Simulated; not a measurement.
Start from `C[CH](Cl)[ZnH]` and change one atom or group to get `BC(C)Cl`.

PBE0-D4/def2-TZVP geometries, multiplicity 1.

Scalar relativity is left out up to krypton.

| property | `C[CH](Cl)[ZnH]` |
| --- | --- |
| size of the dipole moment (PBE/def2-TZVPP) / D | 1.90 |
| HOMO energy (PBE0/def2-TZVPP) / eV | -7.08 |
| LUMO energy (ωB97M-V/def2-TZVPP) / eV | 0.73 |
| LUMO energy (PBE/def2-TZVPP) / eV | -1.33 |
| size of the dipole moment (ωB97M-V/def2-TZVPP) / D | 2.05 |
| size of the dipole moment (B3LYP/def2-TZVPP) / D | 2.01 |

(1) Give the same properties after the change, and the shifts. (An estimate is asked.)

Answers

(1) The calculation gave: 
| property | `BC(C)Cl` | shift |
| --- | --- | --- |
| size of the dipole moment (PBE/def2-TZVPP) / D | 1.98 | 0.08 |
| HOMO energy (PBE0/def2-TZVPP) / eV | -8.71 | -1.63 |
| LUMO energy (ωB97M-V/def2-TZVPP) / eV | 1.50 | 0.77 |
| LUMO energy (PBE/def2-TZVPP) / eV | -1.43 | -0.10 |
| size of the dipole moment (ωB97M-V/def2-TZVPP) / D | 1.98 | -0.07 |
| size of the dipole moment (B3LYP/def2-TZVPP) / D | 1.98 | -0.03 |

With PBE0 the HOMO falls by 1.63 eV and the LUMO rises by 0.24 eV, so the gap widens by about 1.87 eV. PBE moves the HOMO by -1.44 eV and ωB97M-V by -1.71 eV. Dipoles are sizes alone; their direction can turn.

B3LYP here is the variant with VWN-RPA as its local correlation; programs differ in this.

Positive LUMOs are unbound, so they and the gaps depend on the basis.

Wall times of runs on species here (9 to 10 atoms): PBE0-D4/def2-TZVPP single point (2 runs), 3.2 to 6 s each on 2 to 4 threads; wB97M-V/def2-TZVPP single point (2 runs), 12 to 24 s each on 2 to 4 threads; PBE0-D4/def2-TZVP relaxation (2 runs), 26 to 56 s each on 2 to 4 threads; PBE0-D4/def2-TZVP vibrational analysis, 4.3 min on 2 threads. They ran on Arm Neoverse N1 or Arm Neoverse V1. The hosts were shared with other jobs. The program was a development build.
